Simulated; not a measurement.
Species: SnHSF, charge 0, singlet. SnHSF (SMILES [F][Sn][SH]).
B3LYP-D3(BJ)/def2-TZVP minimum from the program:
```
Sn
F 1 1.9584
S 1 2.4496 2 93.47
H 3 1.3462 1 92.89 2 -180.00
```
Charge 0, spin multiplicity 1.

Quantity: atomisation energy (electronic, to ground-state atoms), in kJ/mol. Radicals and triplets start from unrestricted determinants; spin-orbit coupling is neglected. Correlated methods leave the cores frozen (noble-gas shells, and filled d and f shells in the p block). Past Kr the def2 sets carry scalar-relativistic core potentials. CBS(X,Y): correlation extrapolated as X^-3, Hartree-Fock from the larger set. A bracket is a step between two methods taken in the basis named. Where a partner has so few electrons that a lower coupled-cluster level is exact, that level stands in. Spin-orbit terms, left out, reach several kcal/mol for Br and I, and more for heavier atoms.

CCSD(T)/CBS(def2-TZVPP,def2-QZVPP) + [CCSDT(Q) - CCSD(T)]/def2-TZVPP gives 1187.0 kJ/mol.

### Question
How far off this value is PBE/def2-TZVPD, in which direction, and how far these levels: r2SCAN/def2-TZVPD, wB97M-V/def2-TZVPD, CCSD(T)/CBS(def2-TZVPP,def2-QZVPP)?

### Answer
PBE gives 1212.3 kJ/mol, 25.3 kJ/mol above it. Differences of the others: r2SCAN/def2-TZVPD -0.9; wB97M-V/def2-TZVPD -8.6; CCSD(T)/CBS(def2-TZVPP,def2-QZVPP) -1.5 kJ/mol.
